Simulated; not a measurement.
Reactions of `O[SiH]1CCO1`.

Calculated with an electronic-structure code (gas phase, PBE0-D4/def2-TZVP geometries, no zero-point term in ΔE). CBS: MP2 limit from def2 TZ/QZ plus the TZ coupled-cluster correction, frozen cores. This one scheme is used for every species, atoms too. DFT in def2-TZVPP. No spin–orbit coupling; open shells (•) take unrestricted orbitals. Spin–orbit coupling would lower the free atoms: a little for C, O, Si. One conformer a species, not always the lowest.

```tsv
reaction	CCSD/CBS(def2) (kcal/mol)	PBE0-D4 (kcal/mol)	B2PLYP (kcal/mol)	CCSD(T)/CBS(def2) (kcal/mol)
`O[SiH]1CCO1` → `CO[Si]OC`	28.0	28.4	24.8	28.1
`O[SiH]1CCO1` + `C1=CN1` → `C1C[SiH2]O1` + `OC1=CN1`	44.4	38.4	41.5	43.8
`O[SiH]1CCO1` → `C[SiH2]C(=O)O`	38.3	33.9	33.5	37.2
`O[SiH]1CCO1` → `CC(=O)O[SiH3]`	19.0	17.2	14.6	18.6
`O[SiH]1CCO1` + `CB(O)O` → `C[SiH]1CCO1` + `OB(O)O`	-3.9	-5.2	-3.7	-3.7
`O[SiH]1CCO1` → 2 C• + 6 H• + 2 O• + Si•	1035.4	1046.9	1036.8	1051.1
`O[SiH]1CCO1` + CH₄ → `C[SiH]1CCO1` + H₂O	28.0	26.7	29.7	27.7
`O[SiH]1CCO1` → `C=C[SiH](O)O`	-10.3	-5.5	-10.3	-10.2
`O[SiH]1CCO1` → `C=C(O)[SiH2]O`	33.9	34.4	32.1	33.4
`O[SiH]1CCO1` → `O=CC[SiH2]O`	22.2	21.5	19.3	21.6
```

Largest T1 diagnostic: 0.015, for `C[SiH2]C(=O)O`.

Wall-clock times of runs on species here (3 to 13 atoms): PBE0-D4/def2-TZVPP single point (15 runs), 0.2 to 3.4 s each; PBE0-D4/def2-TZVP vibrational analysis (11 runs), 0.8 s to 3.3 min each. They ran on 2 to 4 threads of various AMD EPYC and Arm Neoverse processors (where recorded). Some hosts were shared with other jobs. The program was a development build.
